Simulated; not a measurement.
Reactions of `[SiH3][SiH]1CC1`.

Isolated molecules relaxed with PBE0-D4/def2-TZVP; ΔE leaves out vibrations. CBS: MP2 limit from def2 TZ/QZ plus the TZ coupled-cluster correction, frozen cores. This one scheme is used for every species. DFT in def2-TZVPP. Elements past krypton have def2 core potentials. For In, Te outer-core shells are correlated without core-valence functions, which leaves a few kJ/mol of doubt a bond. One conformer a species, not always the lowest. Close contacts that the SMILES don't draw, and that count in the energies: Cl···B 2.15 Å in `BC(F)Cl`.

| reaction | CCSD(T)/CBS(def2) (kcal/mol) |
| --- | --- |
| `[SiH3][SiH]1CC1` + `F[SiH2]C[TeH]` → `F[SiH]1CC1` + `[SiH3][SiH2]C[TeH]` | ? |
| `[SiH3][SiH]1CC1` + `C=C(N)Cl` → `Cl[SiH]1CC1` + `C=C(N)[SiH3]` | -31.0 |
| `[SiH3][SiH]1CC1` + `N[SiH](Cl)Cl` → `[SiH3]N[SiH](Cl)Cl` + `C1C[SiH2]1` | -10.5 |
| `[SiH3][SiH]1CC1` + PH₃ → `P[SiH]1CC1` + SiH₄ | -4.1 |
| `[SiH3][SiH]1CC1` + `O[SiH](F)F` → `F[SiH](F)O[SiH3]` + `C1C[SiH2]1` | ? |
| `[SiH3][SiH]1CC1` + `OBC(F)Cl` → `O[Si]1([SiH3])CC1` + `BC(F)Cl` | ? |
| `[SiH3][SiH]1CC1` + `B[SiH2][SiH3]` → `[SiH3]B[SiH2][SiH3]` + `C1C[SiH2]1` | 4.2 |
| `[SiH3][SiH]1CC1` + `[SiH3]O[CH](S)[InH2]` → `S[SiH]1CC1` + `[SiH3]O[CH]([SiH3])[InH2]` | -18.4 |
| `[SiH3][SiH]1CC1` + `B[SiH2]N` → `B[SiH2]N[SiH3]` + `C1C[SiH2]1` | -10.5 |
| `[SiH3][SiH]1CC1` + `COCF` → `FC[SiH]1CC1` + `CO[SiH3]` | -20.2 |

Question: Fill in the missing values. (Estimate.)

Answer: Computed: `[SiH3][SiH]1CC1` + `F[SiH2]C[TeH]` → `F[SiH]1CC1` + `[SiH3][SiH2]C[TeH]`: +4.9 kcal/mol; `[SiH3][SiH]1CC1` + `O[SiH](F)F` → `F[SiH](F)O[SiH3]` + `C1C[SiH2]1`: -22.2 kcal/mol; `[SiH3][SiH]1CC1` + `OBC(F)Cl` → `O[Si]1([SiH3])CC1` + `BC(F)Cl`: +15.5 kcal/mol.

Largest T1 diagnostic: 0.015, for `[SiH3]B[SiH2][SiH3]`.

Wall-clock times of runs on species here (4 to 14 atoms): PBE0-D4/def2-TZVPP single point (28 runs), 0.45 to 25 s each on 2 to 4 threads, plus one NVIDIA H100 GPU for 2 of the runs; PBE0-D4/def2-TZVP vibrational analysis (21 runs), 8.5 s to 3.8 min each on 2 to 4 threads, plus one NVIDIA H100 GPU for one of the runs. They ran on various AMD EPYC, Arm Neoverse and Intel Xeon processors (where recorded). Some hosts and some GPUs were shared, and the program was a development build.
